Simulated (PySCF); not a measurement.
## How methods differ on the excitation energy of No⁺

No⁺ [Rn] 5f14 7s1 (2S) → No⁺ [Rn] 5f13 7s1 7p1 (high-spin determinant), as a difference of total energies. Computed with PySCF 2.14 in cc-pVDZ-X2C (9s8p6d4f1g, 100 functions), with the spin-free X2C one-electron Hamiltonian (Gaussian nucleus). Correlated levels: valence: [Xe] 4f14 5d10 frozen; valence and next inner shell: [Kr] 4d10 4f14 frozen. The calculations carry no spin-orbit coupling.

| method | excitation energy (cm⁻¹) |
| --- | --- |
| UHF | 54734 |
| LDA | 82684 |
| PBE | 79549 |
| PBE0 | 75397 |
| r2SCAN | 75645 |
| MP2 (valence) | 82529 |
| SCS-MP2 (valence) | 78847 |
| MP2 (valence and next inner shell) | 81556 |
| SCS-MP2 (valence and next inner shell) | 77634 |

A first-order spin-orbit estimate (lowest level to lowest level, LS coupling) adds -0.676 eV.

The basis was made for the ground configuration and has no added diffuse functions, so the excitation energy can come out too high.

One determinant can mix LS terms or lose the atom's symmetry, so its energy needn't be that of a pure term.
